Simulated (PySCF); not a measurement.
Species: C2H6Cl3Si2 (doublet state).
SMILES with atom numbers: `[SiH2:1][CH2:2][Si@H:3]([Cl:4])[CH:5]([Cl:6])[Cl:7]` (hydrogens: H8, H9 on Si1; H10, H11 on C2; H12 on Si3; H13 on C5)

Cartesian coordinates in Å at the GFN2-xTB level; atoms count from 1:
```
atom  x, y, z in Å
Si1    2.5090    0.9926   -0.1864
C2     0.7635    0.5068   -0.7792
Si3   -0.2502   -0.3967    0.5407
Cl4    0.4822   -2.2429    0.8492
C5    -2.0516   -0.6234   -0.1195
Cl6   -3.0440   -1.4820    1.0825
Cl7   -2.7629    0.9729   -0.4359
H8     3.3181   -0.1586    0.1888
H9     2.4598    2.0236    0.8433
H10    0.8481   -0.1271   -1.6635
H11    0.2316    1.4034   -1.0947
H12   -0.3727    0.3189    1.8048
H13   -2.1352   -1.1869   -1.0479
```

The hyperfine couplings belong to this conformer and change with its torsions.

The calculation used UKS B3LYP, pcH-1 on C Cl H Si, non-relativistic, mean-field spin-orbit, GIAO (PySCF). Geometry: GFN2-xTB, one conformer, isolated molecule. A GFN2-xTB geometry isn't a minimum of the functional, and hyperfine couplings can be far from their values at a DFT geometry, by a factor of two or more for some ions and for spin on atoms past the first row. The SCF solution wasn't tested for stability.

(1) Give the principal g shifts and their parts.

(2) At 33.954 GHz, how far is the centre of the isotropic spectrum from where a free electron (g = 2.002319) resonates?

(3) What effective moment and Curie constant follow for a powder?

(4) In a frozen sample, at which fields do the three g values resonate at 9.5, 34, 94 and 263 GHz (hyperfine left aside), and which band first spreads them over more than twice a line width of 0.3 mT?

Answers

(1) 
| Δg (ppm) | 1 | 2 | 3 |
| --- | --- | --- | --- |
| relativistic mass correction | -133 | -133 | -133 |
| gauge correction | 15 | 58 | 73 |
| orbital Zeeman/spin–orbit | 126 | 1914 | 2812 |
| total | 8 | 1839 | 2751 |

So g = 2.00233, 2.00416, 2.00507 and g_iso = 2.00385; the tensor is rhombic: the two nearest values differ by 33 % of g3 − g1. 

(2) B = hν/(g μB) with μB/h = 13.99624 MHz/mT gives 1211.56 mT for the free electron and 1210.64 mT at g_iso, 0.93 mT lower.

(3) With the mean of g² = 4.0154 and S(S+1) = 0.75: μ_eff = √(⟨g²⟩S(S+1)) = 1.735 μB and χT = 0.12505·⟨g²⟩·S(S+1) = 0.377 cm³ K/mol (cgs; spin-Hamiltonian part alone).

(4) 
```json
{"band": "X", "GHz": "9.5", "B(g3) mT": "338.52", "B(g2) mT": "338.67", "B(g1) mT": "338.98", "spread mT": "0.46"}
{"band": "Q", "GHz": "34.0", "B(g3) mT": "1211.54", "B(g2) mT": "1212.09", "B(g1) mT": "1213.20", "spread mT": "1.66"}
{"band": "W", "GHz": "94.0", "B(g3) mT": "3349.55", "B(g2) mT": "3351.08", "B(g1) mT": "3354.14", "spread mT": "4.59"}
{"band": "J", "GHz": "263.0", "B(g3) mT": "9371.62", "B(g2) mT": "9375.88", "B(g1) mT": "9384.46", "spread mT": "12.84"}
```

The spread grows in proportion to the frequency. Q band is the first where it exceeds 0.6 mT.

The largest Mulliken spin population is on Si1 (+0.98). The angles at Si1 add up to 337.8°, so it is pyramidal.

The HOMO–LUMO gaps are 5.37 eV among the α and 5.13 eV among the β orbitals.

Time and hardware: the PySCF run behind this (13 atoms in its input) took 90 s of wall time on one thread of Arm Neoverse V2, with a peak memory of 1.1 GiB. The host was shared with other jobs.
